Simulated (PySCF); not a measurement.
GeH₆O₂Si. Atoms are numbered in the order given.

```xyz
10

O     -1.1240    -1.0640    -1.0210
Ge    -0.4266    -0.0281     0.2668
O     -0.9902     1.6613     0.0499
Si     1.9323    -0.2551    -0.0273
H     -2.0932    -1.0890    -0.9772
H     -1.0110    -0.3875     1.6460
H     -0.6674     2.0412    -0.7821
H      2.3031     0.2529    -1.3768
H      2.3417    -1.6799     0.0987
H      2.6377     0.5532     1.0051
```

The structure is a stationary point at TPSSh-D3(BJ)/def2-SVP. This is a generated structure with no PubChem entry under its InChIKey; it may be hypothetical. One conformer was computed; it need not be the lowest.

Computed with B3LYP/def2-TZVP (PySCF).

ESP charges are fitted to the potential on shells at 1.4 to 2.0 van der Waals radii. Atomic charges (e):

```
atom  ESP fit  Mulliken  meta-Löwdin    IAO  Löwdin
----  -------  --------  -----------  -----  ------
O1      -0.71     -0.57        -0.74  -0.77   -0.26
Ge2      0.66      0.56         0.87   0.94    0.24
O3      -0.68     -0.56        -0.73  -0.77   -0.26
Si4      0.07      0.09         0.24   0.33    0.12
H5       0.42      0.31         0.34   0.35    0.16
H6      -0.08     -0.03        -0.08  -0.11   -0.06
H7       0.40      0.31         0.33   0.35    0.16
H8      -0.01     -0.04        -0.08  -0.10   -0.04
H9      -0.02     -0.03        -0.07  -0.10   -0.03
H10     -0.04     -0.03        -0.08  -0.11   -0.04
```
